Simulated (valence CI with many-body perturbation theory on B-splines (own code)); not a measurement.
## Level structure of Rn LVI

Computed by configuration interaction combined with many-body perturbation theory (CI+MBPT): three valence electrons over a frozen Dirac-Fock core [Ar] 3d10, a basis of 9 s, 9 p, 8 d, 6 f, 3 g, 1 h functions for each j, with the one-electron correlation potential Σ1, the two-electron term Σ2, the three-electron term Σ3, Breit, model QED; selected CI, second order for the rest, scaled by the run's own slope (own B-spline code, finite nucleus).

The last digits are not significant, and no measured levels were compared; by estimate large intervals hold to a few tenths of a per cent, small ones and those within an open d or f shell to about a per cent.

Levels 1 to 35 of 35, with energies above the lowest level, (4s^2 4p1/2) J=1/2. "Leading %" is the weight of the configuration and term that name the level; weights of strongly mixed levels are sums over their largest components and can fall short, so below about 35 % the name and the second component can differ from the true leading terms, or belong to a minority configuration. In the jj column 3d3/2^4 stands for four electrons in 3d with j = 3/2. Lifetimes count E1, E2, E3, M1 and M2 decay at the calculated energies, and are blank where another channel may lead or the interval is too uncertain; long ones can be off by a factor of two.

```
No.  Configuration  Term    J  E (eV)  Leading %  Lifetime              Leading jj      g
  1         4s2.4p   2P°  1/2    0.00        100                4s^2 4p1/2 (100 %)  0.655
  2         4s.4p2    4P  1/2  129.46         52   18.3 ps       4s 4p1/2^2 (99 %)  2.107
  3         4s2.4p   2P°  3/2  219.44         99   9.42 ns       4s^2 4p3/2 (99 %)  1.327
  4         4s.4p2    4P  3/2  331.53         89   53.7 ps  4s 4p1/2 4p3/2 (100 %)  1.639
  5         4s.4p2    2D  5/2  342.30         62   42.2 ps   4s 4p1/2 4p3/2 (99 %)  1.342
  6         4s.4p2    2D  3/2  356.94         59    751 fs   4s 4p1/2 4p3/2 (95 %)  0.997
  7         4s.4p2    2P  1/2  359.32         69    423 fs   4s 4p1/2 4p3/2 (99 %)  1.271
  8         4s2.4d    2D  3/2  424.76         95    282 fs       4s^2 4d3/2 (95 %)  0.806
  9         4s2.4d    2D  5/2  468.39         97   1.66 ps       4s^2 4d5/2 (97 %)  1.202
 10            4p3   2P°  3/2  485.76         45    971 fs    4p1/2^2 4p3/2 (94 %)  1.318
 11       4s.4p.4d   4F°  3/2  526.81         78   7.71 ps   4s 4p1/2 4d3/2 (99 %)  0.506
 12       4s.4p.4d   4F°  5/2  536.70         44   15.7 ps   4s 4p1/2 4d3/2 (98 %)  1.027
 13       4s.4p.4d   4D°  1/2  552.80         57    286 fs   4s 4p1/2 4d3/2 (99 %)  0.410
 14       4s.4p.4d   4D°  3/2  555.25         33    256 fs   4s 4p1/2 4d3/2 (94 %)  1.271
 15         4s.4p2    4P  5/2  557.96         60   1.44 ps       4s 4p3/2^2 (98 %)  1.435
 16         4s.4p2    2S  1/2  578.43         68    602 fs       4s 4p3/2^2 (99 %)  1.934
 17         4s.4p2    2P  3/2  582.49         60    290 fs       4s 4p3/2^2 (99 %)  1.196
 18       4s.4p.4d   4P°  5/2  582.69         39   1.61 ps   4s 4p1/2 4d5/2 (99 %)  1.361
 19       4s.4p.4d   4F°  7/2  590.34         42   2.03 ps   4s 4p1/2 4d5/2 (98 %)  1.240
 20       4s.4p.4d   2F°  5/2  597.77         52   1.83 ps   4s 4p1/2 4d5/2 (97 %)  1.035
 21       4s.4p.4d   2D°  3/2  599.87         38   1.10 ps   4s 4p1/2 4d5/2 (93 %)  1.110
 22         4p2.4d    2D  3/2  676.77         41   4.66 ps    4p1/2^2 4d3/2 (99 %)  0.779
 23         4s2.4f   2F°  5/2  679.45         97   2.66 ps       4s^2 4f5/2 (97 %)  0.853
 24         4s2.4f   2F°  7/2  693.80         97   3.15 ps       4s^2 4f7/2 (97 %)  1.140
 25            4p3   4S°  3/2  701.00         52    313 fs    4p1/2 4p3/2^2 (96 %)  1.435
 26            4p3   2D°  5/2  702.46         91    462 fs    4p1/2 4p3/2^2 (91 %)  1.178
 27            4p3   2P°  1/2  711.87         94    413 fs    4p1/2 4p3/2^2 (94 %)  0.658
 28         4p2.4d    2D  5/2  730.40         33   1.67 ps    4p1/2^2 4d5/2 (96 %)  1.191
 29       4s.4p.4d   4D°  3/2  756.73         44    362 fs   4s 4p3/2 4d3/2 (99 %)  1.298
 30       4s.4p.4d   4P°  1/2  756.87         85    400 fs   4s 4p3/2 4d3/2 (99 %)  2.264
 31       4s.4p.4d   4D°  5/2  757.05         48    320 fs   4s 4p3/2 4d3/2 (95 %)  1.243
 32       4s.4p.4d   4F°  7/2  762.01         41    396 fs   4s 4p3/2 4d3/2 (92 %)  1.241
 33       4s.4p.4d   2D°  3/2  776.10         62    221 fs   4s 4p3/2 4d3/2 (90 %)  0.979
 34       4s.4p.4d   2P°  1/2  784.65         71    186 fs   4s 4p3/2 4d3/2 (95 %)  0.583
 35       4s.4p.4d   2F°  5/2  785.01         65    178 fs   4s 4p3/2 4d3/2 (95 %)  0.950
```

The ionisation energy to 4s2 1S_0 of the next ion comes out as 3511.5 eV (NIST: 3510 ± 5 eV (theoretical)). All 35 levels together are meant to be complete up to 787.33 eV.

Cost: the run behind this took 31 s (wall time) on one thread of Arm Neoverse V2. The host was shared, so the time is rough.
